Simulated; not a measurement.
Results of a calculation; reference values are marked as such.
Polarisability of the radium ion Ra8+, [Hg], at imaginary frequency. Code: a radial shooting solver on a logarithmic mesh with Libxc functionals. Model: scalar-relativistic Kohn-Sham, LDA (Slater exchange, Perdew-Wang correlation), spin-polarised, spherical densities, finite nucleus; Fermi nuclear charge, rms radius 5.7211 fm. Response by self-consistent Sternheimer equations with the Hartree and adiabatic LDA kernel, the relativistic mass of each level held fixed and spin-orbit coupling left out.

w (hartree)  alpha1(iw) (bohr^3)  alpha2(iw) (bohr^5)
0.00266                    3.126                4.141
0.0143                     3.126                4.141
0.0360                     3.123                4.140
0.0697                     3.116                4.137
0.118                      3.097                4.128
0.186                      3.056                4.109
0.280                      2.973                4.069
0.413                      2.819                3.989
0.605                      2.561                3.830
0.892                      2.184                3.530
1.35                       1.722                3.007
2.12                       1.236                2.233
3.59                      0.7537                1.351
6.94                      0.3309               0.5923
17.5                     0.08604               0.1337

Static values: alpha1 = 3.126 bohr^3 (0.4632 angstrom^3; uncoupled 5.506), alpha2 = 4.141 bohr^5, alpha3 = 14.07 bohr^7. C6 = 12.24, C8 = 96.59, triple-dipole C9 = 25.53 atomic units. One-pole (London) frequency 4 C6 / (3 alpha1^2) = 1.669 hartree, against 4.470 for minus the highest occupied eigenvalue.

Time and hardware: the run behind this took 3.1 s of wall time on one thread (processor not recorded).
